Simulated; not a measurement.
Q: The mean radii <r> (bohr) of the occupied orbitals of an atom or ion are listed with their occupations. Method: scalar-relativistic Kohn-Sham, exchange-only LDA, spin-polarised, spherical densities, point nucleus; computed with a radial shooting solver on a logarithmic mesh with Libxc functionals.

| orbital | occ. | <r> |
|---|---|---|
| 1s | 2 | 0.01504 |
| 2s | 2 | 0.06310 |
| 2p | 6 | 0.05783 |
| 3s | 2 | 0.1599 |
| 3p | 6 | 0.1616 |
| 3d | 10 | 0.1455 |

Name the element and its charge. Open shells, if any, are filled with parallel spins first.

A: Z = 86, radon, charge +58: Rn58+ in [Ar] 3d10. The 1s radius gives Z: for a bare nucleus <r> = (2 gamma + 1)/(2Z) with gamma = sqrt(1 - (Z/c)^2), 0.01487 bohr for Z = 86, and screening makes it slightly larger (0.01504 here). The occupations add up to 28, and the charge is Z minus that.

Timing: the calculation behind this needed 0.15 s of wall time on one thread (processor not recorded).
